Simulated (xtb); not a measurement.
xtb input (GFN2-xTB):

```bash
xtb mol.xyz --gfn 2 --ohess tight --chrg -1 --uhf 1
```
mol.xyz:
```
4

B      0.60533698     0.03889015     0.02940349
N     -0.62761824    -0.03956897     0.00109267
H      1.69515702     0.03305382     0.05921498
H     -1.61580045    -0.05469664    -0.02652924
```

End of the output:

```
normal termination of xtb
    298.15    0.415516E-02    0.216054E-01    0.259110E-01   -0.430560E-02
   ------------------------------------------------------------------------

         :::::::::::::::::::::::::::::::::::::::::::::::::::::
         ::                  THERMODYNAMIC                  ::
         :::::::::::::::::::::::::::::::::::::::::::::::::::::
         :: total free energy          -5.218087857856 Eh   ::
         ::.................................................::
         :: total energy               -5.213782256501 Eh   ::
         :: zero point energy           0.017450196928 Eh   ::
         :: G(RRHO) w/o ZPVE           -0.021755798284 Eh   ::
         :: G(RRHO) contrib.           -0.004305601355 Eh   ::
         :::::::::::::::::::::::::::::::::::::::::::::::::::::

optimized geometry written to: xtbopt.xyz

           -------------------------------------------------
          | TOTAL ENERGY               -5.213782256501 Eh   |
          | TOTAL ENTHALPY             -5.192176897412 Eh   |
          | TOTAL FREE ENERGY          -5.218087857856 Eh   |
          | GRADIENT NORM               0.000204058063 Eh/α |
          | HOMO-LUMO GAP               3.014149154792 eV   |
           -------------------------------------------------

------------------------------------------------------------------------
------------------------------------------------------------------------
 total:
 SCF:
 ANC optimizer:
 analytical hessian:
```
